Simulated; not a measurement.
Isolated molecules relaxed with PBE0-D4/def2-TZVP; ΔE leaves out vibrations. CBS: MP2 limit from def2 TZ/QZ plus the TZ coupled-cluster correction, frozen cores. This one scheme is used for every species. DFT in def2-TZVPP. B3LYP here is the variant with VWN-RPA as its local correlation; programs differ in this. HSE06 is defined as in plane-wave codes. One conformer a species, not always the lowest.

Reaction (formal hydrolysis of a C–N bond): `C=[C](N)[AlH2]` + H₂O → `C=[C](O)[AlH2]` + NH₃

| level | ΔE (kJ/mol) | difference from CCSD(T)/CBS |
| --- | --- | --- |
| PBE-D4 | 18.9 | -1.5 |
| B97M-V | 13.4 | -7.0 |
| B3LYP-D4 | 18.5 | -1.9 |
| HSE06-D4 | 21.3 | 0.9 |
| revPBE | 14.8 | -5.6 |
| r2SCAN | 17.1 | -3.3 |
| B3LYP | 15.4 | -5.0 |
| r2SCAN0 | 19.9 | -0.5 |
| HF/def2-SVP | 15.5 | -4.9 |
| MP2/def2-SVP | 20.4 | 0.0 |
| CCSD(T)/def2-SVP | 15.1 | -5.3 |
| HF/def2-TZVPP | 14.4 | -6.0 |
| SCS-MP2/def2-TZVPP | 19.1 | -1.3 |
| CCSD/def2-TZVPP | 17.5 | -2.9 |
| HF/def2-QZVPP | 14.6 | -5.8 |
| HF/CBS(def2) | 14.6 | -5.8 |
| CCSD(T)/CBS | 20.4 | 0 |

Largest T1 diagnostic among the species: 0.013.

At CCSD(T), def2-SVP lies −5.3 kJ/mol from the extrapolated value and def2-TZVPP −2.9 kJ/mol. Leaving LDA and LC-ωPBE aside and taking each functional with its dispersion term where it has one, the values, not all of them listed here, spread over 8.8 kJ/mol, from B97M-V to PBE-QIDH. LDA lies +6.0 kJ/mol from PBE without D4. From BLYP to BHLYP (50 % exact exchange), in def2-TZVPP and without D4, ΔE moves by +4.9 kJ/mol.

CCSD(T)/CBS has its own doubt, a few kJ/mol and more with outer-core shells, so smaller differences from it don't rank the levels.

Wall-clock times of runs on species here (3 to 10 atoms): PBE0-D4/def2-TZVPP single point (4 runs), 0.2 to 3.4 s each; B3LYP-D4/def2-TZVPP single point (4 runs), 0.25 to 5.5 s each; PBE0-D4/def2-TZVP relaxation (4 runs), 0.8 to 33 s each; PBE0-D4/def2-TZVP vibrational analysis (4 runs), 0.8 s to 2.6 min each. They ran on 2 threads of various AMD EPYC and Arm Neoverse processors (where recorded). Some hosts were shared, and the program was a development build.
